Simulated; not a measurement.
Values are calculated unless marked as measured or tabulated.
Kr VI, 31 electrons, occupied as [Ar] 3d10 4s2 4p1. Code: a radial shooting solver on a logarithmic mesh with Libxc functionals. Model: scalar-relativistic Kohn-Sham, r2SCAN, spin-polarised, spherical densities, finite nucleus; open shells are filled with parallel spins first; meta-GGA in the generalised Kohn-Sham scheme; Fermi nuclear charge, rms radius 4.1884 fm.

Normalised radial functions P(r) = r R(r), r in bohr:

r,4s up,4p down,4d up
0.001598,0.0360,0.0007,0.0000
0.002384,0.0514,0.0013,0.0000
0.003556,0.0723,0.0028,0.0000
0.005305,0.0994,0.0058,0.0000
0.007914,0.1319,0.0120,0.0001
0.01181,0.1653,0.0242,0.0004
0.01761,0.1882,0.0474,0.0013
0.02628,0.1789,0.0886,0.0040
0.0392,0.1078,0.1531,0.0113
0.05848,-0.0437,0.2343,0.0300
0.08724,-0.2351,0.2920,0.0730
0.1301,-0.3182,0.2396,0.1561
0.1942,-0.1083,-0.0031,0.2790
0.2896,0.3295,-0.3492,0.3880
0.4321,0.4923,-0.4544,0.3630
0.6446,-0.0218,-0.0376,0.0961
0.9616,-0.7749,0.6365,-0.3673
1.435,-0.9437,0.9257,-0.7636
2.14,-0.4657,0.5643,-0.7123
3.193,-0.0809,0.1319,-0.3119
4.763,-0.0034,0.0090,-0.0533

4s up: eigenvalue -88.943 eV, 3 radial nodes at r = 0.0530, 0.216, 0.637 bohr, <r> = 1.40 bohr, 90 % of the charge inside 2.02 bohr. 4p down (empty): eigenvalue -68.786 eV, 2 radial nodes at r = 0.193, 0.660 bohr, <r> = 1.53 bohr, 90 % of the charge inside 2.22 bohr. 4d up (empty): eigenvalue -44.740 eV, 1 radial node at r = 0.708 bohr, <r> = 1.90 bohr, 90 % of the charge inside 2.81 bohr.

Time and hardware: the calculation behind this needed 0.19 s (wall time) on one thread (processor not recorded).
